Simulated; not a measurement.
Cd25+, 23 electrons, occupied as [Ar] 3d5. All-electron calculation, scalar-relativistic Kohn-Sham, PW91, spin-polarised, spherical densities, finite nucleus; open shells are filled with parallel spins first (spin-orbit coupling, left out, can overturn this in heavy ions); Fermi nuclear charge, rms radius 4.6087 fm. Program: a radial shooting solver on a logarithmic mesh with Libxc functionals.

Unscreened Slater integrals over Kohn-Sham orbitals (cm^-1). They are taken over the spin-up orbitals. Empty in this configuration: 4s.

integral,value
"F0(3d,3d)",660730
"F2(3d,3d)",337170
"F4(3d,3d)",217030
"F0(3d,3p)",618720
"F2(3d,3p)",299360
"G1(3d,3p)",329750
"G3(3d,3p)",217180
"F0(3d,3s)",611550
"G2(3d,3s)",249180
"F0(3d,2p)",847280
"F2(3d,2p)",240460
"G1(3d,2p)",216730
"G3(3d,2p)",124590
"F0(3d,4s)",363450
"G2(3d,4s)",34393
"F0(3p,3p)",593680
"F2(3p,3p)",299450
"F0(3p,3s)",587080
"G1(3p,3s)",383800
"F0(3p,2p)",790470
"F2(3p,2p)",190200
"G0(3p,2p)",75307
"G2(3p,2p)",82019
"F0(3p,4s)",357340
"G1(3p,4s)",36323
"F0(3s,3s)",581940
"F0(3s,2p)",765600
"G1(3s,2p)",74472
"F0(3s,4s)",355920
"G0(3s,4s)",27442
"F0(2p,2p)",1749200
"F2(2p,2p)",829480
"F0(2p,4s)",407540
"G1(2p,4s)",20676
"F0(4s,4s)",289550

Derived for the open shells (J is the average intra-shell exchange parameter used in DFT+U). 3d: Racah B = F2/49 - 5 F4/441 = 4420 cm^-1, C = 35 F4/441 = 17220 cm^-1, C/B = 3.90, F4/F2 = 0.644, J = (F2 + F4)/14 = 39590 cm^-1.

The run behind this took 0.16 s on one thread (processor not recorded).
